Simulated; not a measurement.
Reactions of CH₇B₂ClSi, SMILES `BC([SiH3])BCl`.

Program: an electronic-structure code. Geometries: PBE0-D4/def2-TZVP. ΔE: electronic, gas phase. CCSD(T)/CBS adds triple-zeta CCSD(T) − MP2 to the extrapolated MP2 energy (def2 sets, frozen cores). This one scheme is used for every species. Functionals use def2-TZVPP. B3LYP here is the variant with VWN-RPA as its local correlation; programs differ in this. Scalar relativity is left out up to krypton. One conformer a species, not always the lowest. Close contacts that the SMILES don't draw, and that count in the energies: Cl···Al 2.55 Å in `[CH3][Al]([CH3])[O]BCl`.

| reaction | MP2/CBS(def2) (eV) | HF/CBS(def2) (eV) | B3LYP-D4 (eV) | CCSD(T)/CBS(def2) (eV) |
| --- | --- | --- | --- | --- |
| `BC([SiH3])BCl` + `BO[SiH2]S` → `BO[SiH2]S[SiH3]` + `BCBCl` | -0.37 | -0.50 | -0.40 | -0.35 |
| `BC([SiH3])BCl` + H₂ → `BC(B)[SiH3]` + HCl | 0.92 | 0.64 | 0.85 | 0.84 |
| `BC([SiH3])BCl` + `[SiH3]S` → `S[SiH2]BCl` + `BC[SiH3]` | 0.66 | 0.49 | 0.51 | 0.58 |
| `BC([SiH3])BCl` + `C=C=C(C)F` → `C=C=C(C)BCl` + `BC(F)[SiH3]` | 0.32 | 0.18 | 0.21 | 0.33 |
| `BC([SiH3])BCl` + CH₃SH → `CSBCl` + `BC[SiH3]` | -0.54 | -0.60 | -0.59 | -0.53 |
| `BC([SiH3])BCl` + HCl → `BC([SiH3])Cl` + `BCl` | 1.26 | 0.98 | 1.13 | 1.21 |
| `BC([SiH3])BCl` + acetic acid → `CC(=O)OBCl` + `BC[SiH3]` | -0.63 | -0.99 | -0.75 | -0.68 |
| `BC([SiH3])BCl` + `F[CH2][ZnH]` → `FCBCl` + `B[CH]([SiH3])[ZnH]` | -0.33 | -0.46 | -0.33 | -0.34 |
| `BC([SiH3])BCl` + H₂ → `BCBCl` + SiH₄ | 0.19 | -0.37 | 0.01 | 0.09 |
| `BC([SiH3])BCl` + `[CH3][Al]([CH3])[OH]` → `[CH3][Al]([CH3])[O]BCl` + `BC[SiH3]` | -1.28 | -1.46 | -1.35 | -1.31 |

Largest T1 diagnostic: 0.015, for `CC(=O)O`.

Wall times of runs on species here (2 to 13 atoms): PBE0-D4/def2-TZVPP single point (25 runs), 0.05 to 7.5 s each on 2 to 4 threads, plus one NVIDIA H100 GPU for one of the runs; PBE0-D4/def2-TZVP vibrational analysis (21 runs), 0.15 s to 4.7 min each on 2 to 4 threads. They ran on various AMD EPYC, Arm Neoverse and Intel Xeon processors (where recorded). Some hosts and some GPUs were shared with other jobs. The program was a development build.
